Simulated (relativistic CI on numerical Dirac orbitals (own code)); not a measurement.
## No LVIII: sensitivity of the levels to the model

Base calculation: Dirac-Coulomb-Breit CI, orbitals from a KLI potential per configuration, model QED (radiative potential, 1s self-energy scaled to tabulated hydrogen-like ionisation energies), unscaled Slater integrals.

Configurations in the expansion (outside the closed core [Ar] 3d10): 4s²4p⁶4d⁹, 4s²4p⁶4d⁸4f, 4s²4p⁵4d¹⁰, 4s²4p⁵4d⁹4f, 4s4p⁶4d¹⁰, 4s4p⁶4d⁹4f, 4s²4p⁶4d⁸5s, 4s²4p⁶4d⁷4f5s, 4s²4p⁶4d⁸5p, 4s²4p⁶4d⁸5d, 4s²4p⁵4d⁹5s. Double excitations out of closed p, d and f shells are left out; levels of such configurations are missing from the list, as are those of other unlisted configurations, and high levels can miss mixing partners.

The lowest level and the first level of each name with at least 55 % of one term (blank where a level has no safe partner in the second run):

| Level | Base (eV) | Shift (eV) |
| --- | --- | --- |
| 4s²4p⁶4d⁹ ²D5/2 | 0.000 | 0.000 |
| 4s²4p⁶4d⁹ ²D3/2 | 94.036 | -0.356 |
| 4s²4p⁶4d⁸4f ⁴I°15/2 | 358.367 | -2.031 |
| 4s²4p⁶4d⁸4f ⁴H°13/2 | 362.071 | -1.970 |
| 4s²4p⁶4d⁸4f ⁴F°3/2 | 417.607 | -2.208 |
| 4s²4p⁶4d⁸4f ⁴I°11/2 | 425.111 | -2.025 |
| 4s²4p⁶4d⁸4f ²K°13/2 | 428.766 | -2.030 |
| 4s²4p⁶4d⁸4f ²I°11/2 | 442.458 | -2.021 |
| 4s²4p⁶4d⁸4f ⁴I°13/2 | 452.411 | -2.017 |
| 4s²4p⁶4d⁸4f ²K°15/2 | 456.463 | -2.031 |

At this charge energies of transitions that change n are usually good to better than 1 %, and those within a shell (Δn = 0) to a few per cent.

Question: One thing was changed in a second run, which moved the levels as shown. Which?
A. configuration mixing switched off
B. QED terms removed
C. Breit term removed

Answer: A. Configuration mixing switched off. Without mixing, levels that were pushed by configurations of the same parity and J return to their single-configuration places.

LS names give the leading component of a level, which can be under half, so a name can repeat, a term be missing and a line seem to break the LS rules.

Cost: of two timed runs behind this, the shorter took 0.9 s of wall time and the longer 0.95 s, on one thread of Intel Xeon Platinum 8375C (Ice Lake). The hosts were shared with other jobs.
